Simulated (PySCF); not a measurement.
## Worked example: the barrier

An elementary step of CH$_{4}$BFS, singlet (CH₄BFS ([CH3][B]([F])[SH]) → CH₃BS ([CH3][B][S]) + HF; bonds formed: F2–H4; bonds broken: B1–F2, S3–H4). “Start” is the structure reached by relaxing down from the saddle towards the reactants; PBE0-D4/def2-TZVP structures. The saddle:

B1  (0.306, -0.278, -0.338)
F2  (-1.051, -0.124, -1.361)
S3  (1.327, -1.161, -1.352)
H4  (-0.347, -0.673, -1.922)
C5  (0.004, 0.425, 0.993)
H6  (-0.223, 1.482, 0.831)
H7  (-0.869, -0.022, 1.477)
H8  (0.854, 0.351, 1.672)
(Å)

Computed with PySCF 2.14 with density fitting (its default auxiliary sets; JK sets also for MP2 and CCSD(T)) (basis: def2-TZVPP and def2-QZVPP); correlated methods freeze the cores.

Energies in eV:

| quantity | saddle | start |
| --- | --- | --- |
| Hartree–Fock, triple zeta (X = 3) | -15290.93612 | -15293.80739 |
| Hartree–Fock, quadruple zeta (X = 4) | -15291.42869 | -15294.30950 |
| MP2 correlation, X = 3 | -19.71325 | -19.03304 |
| MP2 correlation, X = 4 | -21.31028 | -20.60348 |
| CCSD(T) correlation, X = 3 | -21.41652 | -20.83555 |

(1) Work out the barrier at the basis limit: extrapolate Hartree–Fock as E(X) = E∞ + A exp(−7.88 √X) and the MP2 correlation as E(X) = E∞ + B X^−2.97 (the exponents that Neese and Valeev fitted for def2-TZVPP and QZVPP), then add CCSD(T) − MP2 in triple zeta.

The T1 diagnostic stays at or below 0.016.

Results:

(1) Each step is linear, so take the differences first (saddle − start): Hartree–Fock 2.87127 (X = 3) and 2.88081 (X = 4); MP2 correlation -0.68021 and -0.70680; CCSD(T) correlation -0.58097.
Two points give E∞ = E(4) + w [E(4) − E(3)], with w = 1/(exp(7.88 (2 − √3)) − 1) = 0.1377 for Hartree–Fock and w = 1/((4/3)^2.97 − 1) = 0.7407 for the correlation.
Hartree–Fock: 2.88081 + 0.1377 × 0.00954 = 2.8821 eV.
MP2 correlation: -0.70680 + 0.7407 × (-0.02659) = -0.7265 eV.
CCSD(T) − MP2: -0.58097 − (-0.68021) = 0.0992 eV.
Sum: 2.8821 + (-0.7265) + 0.0992 = 2.2548 eV, or 52.00 kcal/mol. Plain CCSD(T) in triple zeta gives 2.2903 eV, so the larger basis shifts the result by -0.0355 eV.

Labels in which every atom is bracketed show which atoms are joined, not bond orders.

For scale, one of the runs: CCSD(T)/def2-TZVPP, 191 basis functions, launched by `OMP_NUM_THREADS=4 python run.py`. Time: 3.5 min of wall clock on 4 CPU threads of a Oxide Virtual Turin-like; the host was shared. Peak host memory: 2.2 GiB.
